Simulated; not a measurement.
Group exchange: C2H8O2Si + CH7FSi2 → CH8O2Si2 + C2H7FSi

Gas-phase species: C2H8O2Si `CO[SiH2]OC`, singlet; CH7FSi2 `F[SiH2]C[SiH3]`, singlet; CH8O2Si2 `CO[SiH2]O[SiH3]`, singlet; C2H7FSi `CC[SiH2]F`, singlet. The partners trade CH3 for SiH3: O–CH3 and C–SiH3 bonds give way to O–SiH3 and C–CH3.

Shapes, held fixed at every level: PBE0-D4/def2-TZVP. Flexible molecules stand in one conformer, not always the lowest. Programs: an electronic-structure code. Electronic energies: no zero-point or thermal term.

```json
{"level": "PBE0-D4/def2-TZVPP", "kind": "global hybrid", "ΔE (kJ/mol)": "-135.7", "less CCSD(T)/CBS estimate": "+10.5"}
{"level": "wB97M-V/def2-TZVPP", "kind": "range-separated hybrid", "ΔE (kJ/mol)": "-140.9", "less CCSD(T)/CBS estimate": "+5.3"}
{"level": "B2PLYP/def2-TZVPP", "kind": "double hybrid", "ΔE (kJ/mol)": "-146.0", "less CCSD(T)/CBS estimate": "+0.2"}
{"level": "MP2/def2-TZVPP", "kind": "perturbation theory", "ΔE (kJ/mol)": "-149.2", "less CCSD(T)/CBS estimate": "-3.0"}
{"level": "CCSD(T)/def2-TZVPP", "kind": "coupled cluster or CI", "ΔE (kJ/mol)": "-143.7", "less CCSD(T)/CBS estimate": "+2.5"}
{"level": "CCSD/def2-TZVPP", "kind": "coupled cluster or CI", "ΔE (kJ/mol)": "-146.5", "less CCSD(T)/CBS estimate": "-0.3"}
{"level": "CCSD(T)/CBS estimate", "kind": "coupled cluster or CI", "ΔE (kJ/mol)": "-146.2", "less CCSD(T)/CBS estimate": "0.0"}
```

The highest level, CCSD(T)/CBS estimate, gives ΔE = -146.2 kJ/mol; the levels span -149.2 to -135.7. The column of differences is taken from that level and isn't an error. No measured value is set beside it here. The CBS estimate extrapolates MP2 from def2-TZVPP and def2-QZVPP and adds CCSD(T) − MP2 in the triple-zeta set, cores frozen.

Time and hardware: 23 timed runs behind this (inputs of 11 to 13 atoms) needed 2.2 s to 5 min of wall time each (median 12 s), on 2 to 4 threads of various AMD EPYC, Arm Neoverse and Intel Xeon processors, plus one NVIDIA H100 GPU for 3 of the runs. The hosts and some GPUs were shared, so the times are rough. The program was a development build.
